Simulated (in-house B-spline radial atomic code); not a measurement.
Response and correlation along the 82-electron series, closed shell [Xe] 4f14 5d10 6s2 (6p1/2)2; the second-order energy is extrapolated in partial waves. Computed with an all-electron radial atomic-structure program (B-spline basis): relativistic RPA and second-order many-body perturbation theory on Dirac-Hartree-Fock.

Closed in jj coupling only.

| ion | Z | dipole polarisability (bohr³) | quadrupole polarisability (bohr⁵) | ratio of RPA to uncoupled dipole | second order correlation energy (Eh) | C6 of two such ions (Eh bohr⁶) |
| --- | --- | --- | --- | --- | --- | --- |
| Fr5+ | 87 | 5.5835 | 34.66 | 0.88636 | -5.8607 | 30.76 |
| Ra6+ | 88 | 4.4605 | 23.649 | 0.87306 | -5.8833 | 22.536 |
| Ac7+ | 89 | ? | ? | ? | ? | ? |
| Th8+ | 90 | ? | ? | ? | ? | ? |
| Pa9+ | 91 | 2.5489 | 9.3025 | 0.84705 | -5.9514 | 10.323 |
| U10+ | 92 | 2.1713 | 7.2018 | 0.84111 | -5.9742 | 8.2455 |
| Np11+ | 93 | 1.867 | 5.7159 | 0.83604 | -5.9967 | 6.6716 |
| Pu12+ | 94 | 1.6186 | 4.6626 | 0.83166 | -6.0192 | 5.459 |
| Am13+ | 95 | 1.413 | 3.9383 | 0.82785 | -6.0418 | 4.51 |

(1) Fill in the row of Ac7+.

(2) Fill in the row of Th8+.

(3) How fast does the dipole polarisability fall along the series?

Results:

(1) dipole polarisability (bohr³): 3.6427; quadrupole polarisability (bohr⁵): 16.796; ratio of RPA to uncoupled dipole: 0.86258; second order correlation energy (Eh): -5.9061; C6 of two such ions (Eh bohr⁶): 17.002.

(2) dipole polarisability (bohr³): 3.0263; quadrupole polarisability (bohr⁵): 12.327; ratio of RPA to uncoupled dipole: 0.85409; second order correlation energy (Eh): -5.9288; C6 of two such ions (Eh bohr⁶): 13.126.

(3) From 5.584 to 1.413 bohr³; a fit of its logarithm against log Z from Z = 87 to 95 has slope -15.49.

Run times: 9 timed runs behind this took 14 to 33 s of wall time each (median 15 s), on one thread (processor not recorded).
